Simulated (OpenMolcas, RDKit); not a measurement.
**CH2BCl2F (SMILES FB(Cl)CCl): the HOMO–LUMO gap, rung by rung**

CH2BCl2F: 7 atoms, total charge 0, spin state singlet. SMILES: `FB(Cl)CCl`. The coordinates come from a PBE0-D4/def2-TZVP relaxation. This is one conformer, not always the lowest.

Each level gives the HOMO–LUMO gap (eV). The values are calculated.

```
                              level             kind     program  value (eV)
                    extended Hückel   semi-empirical       RDKit        7.14
    HF/6-31G* (spherical functions)     Hartree–Fock  OpenMolcas       14.87
 SVWN5/6-31G* (spherical functions)              LDA  OpenMolcas        4.85
revPBE/6-31G* (spherical functions)              GGA  OpenMolcas        5.06
r2SCAN/6-31G* (spherical functions)         meta-GGA  OpenMolcas        5.61
 BHLYP/6-31G* (spherical functions)    global hybrid  OpenMolcas        9.91
M06-2X/6-31G* (spherical functions)  hybrid meta-GGA  OpenMolcas        9.79
B2PLYP/6-31G* (spherical functions)    double hybrid  OpenMolcas       10.22
```

The values span 4.85 to 14.87 eV. Orbital gaps aren't excitation energies, and those of double hybrids come from the SCF part alone; they tend to grow with the share of exact exchange.

Wall times with 7 atoms in the input: RDKit, 0.22 s; OpenMolcas (7 runs), 8.7 to 39 s each. They ran on one thread of Arm Neoverse V1. The times give a sense of scale, and aren't a controlled comparison. The hosts were shared, so the times are rough.
